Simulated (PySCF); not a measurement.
trimethylboroxine (C3H9B3O3), SMILES CB1OB(C)OB(C)O1. Atoms are numbered in the order given.

```xyz
18

C     -1.8812    -2.2653    -0.1490
B     -0.8827    -1.0651    -0.0853
O      0.4706    -1.2778     0.0522
B      1.3623    -0.2311     0.1439
C      2.8936    -0.5108     0.2826
O      0.8692     1.0533     0.0942
B     -0.4779     1.3059    -0.0480
C     -1.0129     2.7710    -0.1418
O     -1.3382     0.2341    -0.1352
H     -1.4120    -3.1747    -0.5497
H     -2.7835    -2.0219    -0.7277
H     -2.2138    -2.5000     0.8777
H      3.2729    -0.9312    -0.6645
H      3.0849    -1.2746     1.0521
H      3.4713     0.3943     0.5119
H     -2.0384     2.8613     0.2435
H     -0.3548     3.4870     0.3698
H     -1.0448     3.0654    -1.2058
```

The structure is a stationary point at PBE0-D3(BJ)/def2-SVP.

Calculation: PBE/def2-SVP (PySCF).

ESP charges are fitted to the potential on shells at 1.4 to 2.0 van der Waals radii. Atomic charges (e):

| atom | Mulliken | meta-Löwdin | IAO | ESP fit |
|---|---|---|---|---|
| C1 | ___ | -0.43 | -0.58 | -0.67 |
| B2 | ___ | 0.42 | 0.49 | 0.86 |
| O3 | ___ | -0.36 | -0.39 | -0.65 |
| B4 | ___ | 0.42 | 0.49 | 0.85 |
| C5 | ___ | -0.43 | -0.58 | -0.67 |
| O6 | ___ | -0.36 | -0.39 | -0.65 |
| B7 | ___ | 0.42 | 0.49 | 0.86 |
| C8 | ___ | -0.43 | -0.58 | -0.67 |
| O9 | ___ | -0.36 | -0.39 | -0.66 |
| H10 | ___ | 0.12 | 0.16 | 0.15 |
| H11 | ___ | 0.12 | 0.16 | 0.15 |
| H12 | ___ | 0.13 | 0.16 | 0.16 |
| H13 | ___ | 0.13 | 0.16 | 0.16 |
| H14 | ___ | 0.12 | 0.16 | 0.16 |
| H15 | ___ | 0.12 | 0.15 | 0.15 |
| H16 | ___ | 0.12 | 0.16 | 0.15 |
| H17 | ___ | 0.12 | 0.16 | 0.15 |
| H18 | ___ | 0.13 | 0.16 | 0.16 |

### Question
Some entries are withheld; supply them. (An estimate is asked for; the answer gives what the named calculation found.)

### Answer

- C1, Mulliken: -0.03
- B2, Mulliken: -0.10
- O3, Mulliken: -0.04
- B4, Mulliken: -0.10
- C5, Mulliken: -0.03
- O6, Mulliken: -0.04
- B7, Mulliken: -0.10
- C8, Mulliken: -0.03
- O9, Mulliken: -0.04
- H10, Mulliken: 0.05
- H11, Mulliken: 0.05
- H12, Mulliken: 0.06
- H13, Mulliken: 0.06
- H14, Mulliken: 0.06
- H15, Mulliken: 0.05
- H16, Mulliken: 0.05
- H17, Mulliken: 0.05
- H18, Mulliken: 0.06

### Question
Give the Mayer and Wiberg (Löwdin basis) orders of the bonds. (The exact figures need the calculation; the answer reports its results.)

### Answer

| bond | Mayer | Wiberg |
|---|---|---|
| C1–B2 | 1.05 | 1.11 |
| B2–O3 | 1.36 | 1.42 |
| O3–B4 | 1.35 | 1.42 |
| B4–C5 | 1.05 | 1.11 |
| B4–O6 | 1.36 | 1.42 |
| O6–B7 | 1.35 | 1.42 |
| B7–C8 | 1.05 | 1.11 |
| B2–O9 | 1.35 | 1.42 |
| B7–O9 | 1.36 | 1.42 |
| C1–H10 | 0.95 | 0.94 |
| C1–H11 | 0.95 | 0.94 |
| C1–H12 | 0.94 | 0.92 |
| C5–H13 | 0.94 | 0.92 |
| C5–H14 | 0.95 | 0.93 |
| C5–H15 | 0.95 | 0.94 |
| C8–H16 | 0.95 | 0.94 |
| C8–H17 | 0.95 | 0.94 |
| C8–H18 | 0.94 | 0.92 |
